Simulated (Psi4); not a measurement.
C3H11AlO, charge -1, doublet, at the geometry of the source list (a state made from the parent by changing its charge; the spin is typed, not shown lowest) (a gas-phase anion, which may not be bound at this level), with bond 16-14 at 1.6 times its length. Base run: Psi4 1.11 with HF/STO-3G.

Geometry (Å):
```xyz
16

Al     0.1096    -0.1183    -0.0992
C      1.1141     1.3992    -0.9556
H      1.8029     1.0108    -1.7134
H      1.7421     1.9575    -0.2521
H      0.4981     2.1444    -1.4753
C      1.0796    -1.1256     1.3395
H      1.4332    -0.5029     2.1709
H      1.9728    -1.6207     0.9449
H      0.4739    -1.9207     1.7884
C     -1.3355    -1.0511    -1.1394
H     -1.9627    -0.3892    -1.7507
H     -2.0202    -1.6400    -0.5191
H     -0.8951    -1.7639    -1.8442
O     -1.1256     0.9459     1.0383
H     -2.0779     0.9752     0.9198
H     -0.6195     2.1513     1.8527
```
Charge -1, spin multiplicity 2.
Orbitals are unrestricted.
All else is at Psi4's defaults (density fitting).
Base energy -431.28567 Eh.

Each row names what was changed in the base input (with any setting that the change needs).

```json
[
 {"change": "base", "ΔE vs base (mEh)": "0.000", "SCF cycles": "9", "basis functions": "40", "outcome": "converged"},
 {"change": "scf_initial_accelerator = ediis", "ΔE vs base (mEh)": "0.000", "SCF cycles": "9", "basis functions": "40", "outcome": "converged"},
 {"change": "scf_type = cd", "ΔE vs base (mEh)": "1.633", "SCF cycles": "9", "basis functions": "40", "outcome": "converged"},
 {"change": "guess = modhuckel", "ΔE vs base (mEh)": "0.000", "SCF cycles": "11", "basis functions": "40", "outcome": "converged"},
 {"change": "d_convergence = 1e-8", "ΔE vs base (mEh)": "0.000", "SCF cycles": "14", "basis functions": "40", "outcome": "converged"},
 {"change": "guess = huckel", "ΔE vs base (mEh)": "0.000", "SCF cycles": "12", "basis functions": "40", "outcome": "converged"},
 {"change": "damping_percentage = 20", "ΔE vs base (mEh)": "0.002", "SCF cycles": "21", "basis functions": "40", "outcome": "converged"},
 {"change": "scf_initial_accelerator = none", "ΔE vs base (mEh)": "0.000", "SCF cycles": "9", "basis functions": "40", "outcome": "converged"},
 {"change": "guess = gwh", "ΔE vs base (mEh)": "0.000", "SCF cycles": "10", "basis functions": "40", "outcome": "converged"},
 {"change": "damping_percentage = 50", "ΔE vs base (mEh)": "-", "SCF cycles": "-", "basis functions": "40", "outcome": "not converged"},
 {"change": "e_convergence = 1e-4", "ΔE vs base (mEh)": "0.000", "SCF cycles": "9", "basis functions": "40", "outcome": "converged"},
 {"change": "df_basis_scf = cc-pvqz-jkfit", "ΔE vs base (mEh)": "0.659", "SCF cycles": "9", "basis functions": "40", "outcome": "converged"},
 {"change": "guess = sapgau", "ΔE vs base (mEh)": "0.000", "SCF cycles": "11", "basis functions": "40", "outcome": "converged"}
]
```

Open shells are given as the SCF converged; they aren't shown to be the lowest states, and a large step between rows can be another state.

A gas-phase anion may not be bound at this level; its values then depend on the basis.
